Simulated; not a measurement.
Reactions of C$_{4}$H$_{5}$F$_{3}$S (`C=CCSC(F)(F)F`).

Program: an electronic-structure code. Geometries: PBE0-D4/def2-TZVP. ΔE: electronic, gas phase. CCSD(T)/CBS is the MP2 limit (def2-TZVPP, def2-QZVPP) plus CCSD(T) − MP2 in def2-TZVPP, frozen cores. This one scheme is used for every species, atoms too. Open shells (•) are unrestricted, without spin–orbit coupling. Spin–orbit coupling would lower the free atoms: a little for C, F, S. Bonds to Se are less sure, by a few kJ/mol each and by 10 to 20 or more in all where they break to atoms, as the def2 sets lack core-valence functions. Scalar relativity is left out up to krypton. Each species was taken in one conformer, which may not be the lowest.

Question: Order these by ΔE at CCSD(T)/CBS, lowest first. (Best estimate.)
A. `C=CCSC(F)(F)F` + H₂ → `CSC(F)(F)F` + `C=C`
B. `C=CCSC(F)(F)F` → 4 C• + 3 F• + 5 H• + S•
C. `C=CCSC(F)(F)F` → `C=CSC(F)(F)F` + `[CH2]` (triplet)
D. `C=CCSC(F)(F)F` + `CC(=O)O` → `C=CCOC(C)=O` + `FC(F)(F)S`
E. `C=CCSC(F)(F)F` + `N=C[SeH]` → `C=C[Se]C=N` + `CSC(F)(F)F`
F. `C=CCSC(F)(F)F` + `OB(O)O` → `C=CCOB(O)O` + `FC(F)(F)S`

Answer: A (-48.5 kJ/mol), E (+2.5 kJ/mol), D (+41.3 kJ/mol), F (+54.0 kJ/mol), C (+445.2 kJ/mol), B (+5225.1 kJ/mol).

Largest T1 diagnostic: 0.015, for `CC(=O)O`.

Wall-clock times of runs on species here: PBE0-D4/def2-TZVP vibrational analysis (7 runs), 0.15 s to 1.9 min each. They ran on 2 to 4 threads of various AMD EPYC and Arm Neoverse processors (where recorded). Some shared hosts; development build.
